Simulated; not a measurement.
Family: H-ended Si [110] rods of face-fused adamantane cages. All species are isolated molecules in the gas phase. Each species was relaxed from one start; no search for lower structures was made at this level.

All values below come from PBE0-D3(BJ)/def2-SVP // PBE-D3(BJ)/def2-SVP. All candidates: neutral, multiplicity 1.

```
Property                                   Value
--------------------------------------  --------
vertical ionisation energy (Delta-SCF)   8.49 eV
HOMO                                    -7.34 eV
LUMO                                    -1.25 eV
```

### Question
Name which member has these values.
A) Si18H24 rod of 3 cages
B) Si30H36 rod of 6 cages
C) Si14H20 rod of 2 cages
D) Si22H28 rod of 4 cages

### Answer
C, Si14H20 rod of 2 cages. The others give Si30H36 rod of 6 cages: 7.50 eV, -6.63 eV, -1.88 eV; Si22H28 rod of 4 cages: 7.89 eV, -6.91 eV, -1.60 eV; Si18H24 rod of 3 cages: 8.18 eV, -7.13 eV, -1.43 eV
